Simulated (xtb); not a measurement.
Intended: C$_{3}$H$_{9}$S (SMILES C[S+](C)C), charge +1, singlet, geometry from GFN2-xTB, GFN2-xTB with ALPB(water) in xtb.

xtb was given this input:
```
$ xtb mol.xyz --gfn 2 --chrg 1 --uhf 0 --alpb water --json

# file mol.xyz
12

C    -0.32699695    1.59266303   -0.02416814
S    -0.12707996   -0.11706004    0.53302143
C     1.56698729   -0.43396355   -0.01769474
C    -1.04842027   -0.98223421   -0.76165445
H     0.30089571    2.22944413    0.59322410
H    -1.36509273    1.88020121    0.11932921
H     1.69089796   -0.16919250   -1.06334168
H     1.78324231   -1.48862275    0.13008982
H     2.24278175    0.15156102    0.59986122
H    -0.71466601   -0.67347343   -1.74761082
H    -0.89831297   -2.05076003   -0.63268579
H    -2.10476197   -0.75981919   -0.63680928
```

What the program printed (banner, timings and long lists left out):

```
   ID    Z sym.   atoms
    1    6 C      1, 3, 4
    2   16 S      2
    3    1 H      5-12

           -------------------------------------------------
          |                Calculation Setup                |
           -------------------------------------------------

           -------------------------------------------------
          |                 G F N 2 - x T B                 |
           -------------------------------------------------

      * Solvation model:               ALPB
        Solvent                        water
        Parameter file                 internal GFN2-xTB/ALPB
        Dielectric constant                8.0200E+01
        Reference state                gsolv [1 M gas/solution]
        Free energy shift                  1.0808E-03 Eh       6.7819E-01 kcal/mol
        Temperature                        2.9815E+02 K
        Density                            1.0000E+00 kg/L
        Solvent mass                       1.8000E+01 g/mol
        Interaction kernel             P16
        Born radius scaling (c1)           1.4744E+00
        Born radii integrator          GBOBC
        Born offset                        0.0000E+00 a0       0.0000E+00 AA
        H-bond correction              true
        Ion screening                  false
        Surface tension                    1.0000E-05 Eh       1.5569E+01 dyn/cm
        Grid points                               230 per atom

          ...................................................
          :                      SETUP                      :
          :.................................................:
          :  # basis functions                  30          :
          :  # atomic orbitals                  29          :
          :  # shells                           17          :
          :  # electrons                        25          :
          :  max. iterations                   250          :
          :  Hamiltonian                  GFN2-xTB          :
          :  restarted?                      false          :
          :  GBSA solvation                   true          :
          :  PC potential                    false          :
          :  electronic temp.          300.0000000     K    :
          :  accuracy                    1.0000000          :
          :  -> integral cutoff          0.2500000E+02      :
          :  -> integral neglect         0.1000000E-07      :
          :  -> SCF convergence          0.1000000E-05 Eh   :
[...]
         :: total energy             -13.285954485524 Eh    ::
[...]
     8   1 H        0.925     0.128     1.550     1.947
     9   1 H        0.925     0.126     1.565     1.956
    10   1 H        0.925     0.136     1.490     1.909
    11   1 H        0.925     0.128     1.549     1.946
    12   1 H        0.925     0.126     1.565     1.956

 Mol. C6AA /au·bohr⁶  :       1323.597083
 Mol. C8AA /au·bohr⁸  :      37972.945110
 Mol. α(0) /au        :         57.428259

Wiberg/Mayer (AO) data.
largest (>0.10) Wiberg bond orders for each atom

 ---------------------------------------------------------------------------
     #   Z sym  total        # sym  WBO       # sym  WBO       # sym  WBO
 ---------------------------------------------------------------------------
     1   6 C    3.223 --     2 S    1.196     5 H    0.962     6 H    0.962
     2  16 S    3.247 --     1 C    1.196     4 C    0.974     3 C    0.974
     3   6 C    3.927 --     2 S    0.974     9 H    0.962     8 H    0.962
                             7 H    0.959
     4   6 C    3.927 --     2 S    0.974    12 H    0.962    11 H    0.962
                            10 H    0.959
     5   1 H    0.984 --     1 C    0.962
     6   1 H    0.984 --     1 C    0.962
     7   1 H    0.981 --     3 C    0.959
     8   1 H    0.984 --     3 C    0.962
     9   1 H    0.984 --     3 C    0.962
    10   1 H    0.981 --     4 C    0.959
    11   1 H    0.984 --     4 C    0.962
    12   1 H    0.984 --     4 C    0.962
 ---------------------------------------------------------------------------

Topologies differ in total number of bonds
Writing topology from bond orders to xtbtopo.mol

molecular dipole:
                 x           y           z       tot (Debye)
 q only:        0.079      -0.335      -0.031
   full:        0.061      -0.277      -0.011       0.721
molecular quadrupole (traceless):
                xx          xy          yy          xz          yz          zz
 q only:        2.487      -0.250       0.670       1.177       2.428      -3.157
  q+dip:        2.343      -0.515       1.151       1.124       2.845      -3.495
   full:        2.515      -0.495       1.032       1.160       2.999      -3.547

           -------------------------------------------------
          | TOTAL ENERGY              -13.285954485524 Eh   |
          | GRADIENT NORM               0.060799542297 Eh/α |
          | HOMO-LUMO GAP               4.472517649513 eV   |
           -------------------------------------------------

normal termination of xtb
```

Question: Why isn't this the intended calculation, and what should change?

Answer: The line of atom 5 (H) was lost. The run ends without an error, but with the wrong result: -13.28595 Eh against -13.89689 Eh for the correct input (383.4 kcal/mol). Signs: gap 4.47 eV in place of 6.31 eV; gradient norm 0.061 Eh/bohr in place of 0.005 Eh/bohr. Mend: put the missing hydrogen line back.
```diff
 # file mol.xyz
-12
+13
+H     -0.05112509     1.69483052    -1.06929569
```
